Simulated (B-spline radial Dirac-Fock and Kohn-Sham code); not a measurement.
# Subshell cross sections of Bk⁶⁺, photon energy 4000 eV

System: Bk⁶⁺, configuration [Rn] 5f5.

The computed values come from a radial B-spline solver: independent-particle photoionisation in a Dirac-Hartree-Slater potential with a Latter tail, all multipoles, thresholds from Dirac-Fock ΔSCF. The asymmetry parameter β is from the dipole term alone. Kinetic energies are from the vacuum level. Open shells are spread statistically over j, without multiplet splitting.

```tsv
subshell	electrons	binding (eV)	kinetic (eV)	σ (kb)	β
4s	2	1852.4	2147.6	7.93	1.63
4p1/2	2	1665.6	2334.4	9.66	1.55
4p3/2	4	1351.6	2648.4	27.1	1.51
4d3/2	4	1056.6	2943.4	31.8	1.29
4d5/2	6	999.9	3000.1	43.7	1.36
4f5/2	6	609.6	3390.4	19.6	1.08
4f7/2	8	594.7	3405.3	24.2	1.05
5s	2	500.6	3499.4	2.44	1.68
5p1/2	2	422.8	3577.2	2.80	1.69
5p3/2	4	344.2	3655.8	7.08	1.62
5d3/2	4	226.7	3773.3	6.61	1.40
5d5/2	6	214.6	3785.4	8.97	1.42
5f5/2	2.14	90.38	3909.6	0.936	1.10
5f7/2	2.86	88.58	3911.4	1.15	1.07
6s	2	140.9	3859.1	0.587	1.69
6p1/2	2	113.1	3886.9	0.620	1.71
6p3/2	4	96.45	3903.6	1.49	1.64
```

Branching ratios of the spin-orbit partners (statistical value in brackets): 4p 2.80 (2.00), 4d 1.37 (1.50), 4f 1.23 (1.33), 5p 2.52 (2.00), 5d 1.36 (1.50), 5f 1.22 (1.33), 6p 2.40 (2.00).
